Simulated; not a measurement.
Results of the Gaussian-basis code of the program.

Basis-set series for C5H4O3 (`CC1=CC(=O)OC1=O`). Total charge 0; spin multiplicity 1. The structure was optimised at the PBE0-D4/def2-TZVP level.

```xyz
12

C    -0.8536   -1.0965    1.0745
C    -0.1461   -0.1851    0.1547
C    -0.1572   -0.0729   -1.1725
C     0.7503    1.0221   -1.5617
O     1.0249    1.4437   -2.6368
O     1.2973    1.5505   -0.4037
C     0.7909    0.8590    0.6664
O     1.0886    1.0995    1.7915
H    -0.1335   -1.6562    1.6771
H    -1.4915   -1.7951    0.5351
H    -1.4618   -0.5224    1.7785
H    -0.7083   -0.6466   -1.9032
```

| functional | basis | functions | energy (Eh) | HOMO (eV) | LUMO (eV) |
| --- | --- | --- | --- | --- | --- |
| PBE0-D4 | def2-TZVPP | 304 | -418.33413 | -8.55 | -2.91 |
| PBE0-D4 | def2-QZVPP | 576 | -418.35571 | -8.58 | -2.94 |
| ωB97M-V | def2-TZVPP | 304 | -418.66346 | -10.96 | -0.75 |
| ωB97M-V | def2-QZVPP | 576 | -418.68371 | -10.99 | -0.78 |

(1) Give the rows for def2-SVP. (Estimate.)

Results:

(1) The calculation gave: 
```json
{"functional": "PBE0-D4", "basis": "def2-SVP", "functions": "132", "energy (Eh)": "-417.86002", "HOMO (eV)": "-8.46", "LUMO (eV)": "-2.86"}
{"functional": "ωB97M-V", "basis": "def2-SVP", "functions": "132", "energy (Eh)": "-418.17480", "HOMO (eV)": "-10.84", "LUMO (eV)": "-0.66"}
```

Wall times of runs on this molecule (12 atoms): PBE0-D4/def2-SVP single point, 2.7 s on 2 threads; PBE0-D4/def2-TZVP vibrational analysis, 1.7 min on one NVIDIA H100 GPU, with 2 threads. The processor was AMD EPYC 7R13. The hosts and some GPUs were shared, so the times are rough. The program was a development build.
